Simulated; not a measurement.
Reactions of `N[SiH]([GaH2])BF`.

Computed with an electronic-structure code on PBE0-D4/def2-TZVP structures; ΔE is electronic, products minus reactants. CCSD(T)/CBS adds triple-zeta CCSD(T) − MP2 to the extrapolated MP2 energy (def2 sets, frozen cores). This one scheme is used for every species. DFT in def2-TZVPP. B3LYP here is the variant with VWN-RPA as its local correlation; programs differ in this. For Ga outer-core shells are correlated without core-valence functions, which leaves a few kJ/mol of doubt a bond. Scalar relativity is left out up to krypton. Each species was taken in one conformer, which may not be the lowest.

| reaction | r2SCAN-D4 (eV) | PBE-D4 (eV) | B3LYP-D4 (eV) |
| --- | --- | --- | --- |
| `N[SiH]([GaH2])BF` + HCl → `N[SiH](Cl)BF` + `[GaH3]` | -0.96 | -0.83 | -0.97 |
| `N[SiH]([GaH2])BF` + H₂ → `N[SiH2][GaH2]` + `BF` | -0.31 | -0.22 | -0.39 |
| `N[SiH]([GaH2])BF` + `[CH3][AlH][SiH2]C` → `C[SiH2][AlH][GaH2]` + `C[SiH](N)BF` | -0.04 | -0.03 | -0.06 |
| `N[SiH]([GaH2])BF` + CH₄ → `C[SiH](N)[GaH2]` + `BF` | -0.05 | 0.02 | -0.10 |
| `N[SiH]([GaH2])BF` + `CN(C)CF` → `C[SiH](N)[GaH2]` + `CN(BF)CF` | -2.20 | -2.07 | -2.19 |
| `N[SiH]([GaH2])BF` + HCl → `[Cl][GaH2]` + `N[SiH2]BF` | -1.13 | -0.97 | -1.13 |
| `N[SiH]([GaH2])BF` + NH₃ → `[NH2][GaH2]` + `N[SiH2]BF` | -0.31 | -0.18 | -0.31 |
| `N[SiH]([GaH2])BF` + `CCN(C)C` → `CC[N](C)[GaH2]` + `C[SiH](N)BF` | -0.97 | -0.86 | -0.96 |
| `N[SiH]([GaH2])BF` + `[NH2][Ga]([F])[F]` → `[F][Ga]([F])[NH][GaH2]` + `N[SiH2]BF` | -0.40 | -0.28 | -0.42 |
| `N[SiH]([GaH2])BF` + `[SiH3]N[SiH3]` → `[SiH3][N]([SiH3])[GaH2]` + `N[SiH2]BF` | -0.40 | -0.30 | -0.42 |

Question: Give the CCSD(T)/CBS values in the same order. (Best estimate.)

Answer: The calculation gave: -0.96, -0.41, -0.10, -0.15, -2.24, -1.14, -0.38, -1.06, -0.51, -0.52 eV.

Largest T1 diagnostic: 0.014, for `[F][Ga]([F])[NH][GaH2]`.

Wall times of runs on species here (2 to 16 atoms): PBE-D4/def2-TZVPP single point (24 runs), 0.1 to 9.5 s each on 2 to 4 threads; PBE0-D4/def2-TZVP vibrational analysis (23 runs), 0.15 s to 4.6 min each on 2 to 4 threads, plus one NVIDIA H100 GPU for one of the runs. They ran on various AMD EPYC, Arm Neoverse and Intel Xeon processors (where recorded). Some hosts and some GPUs were shared with other jobs. The program was a development build.
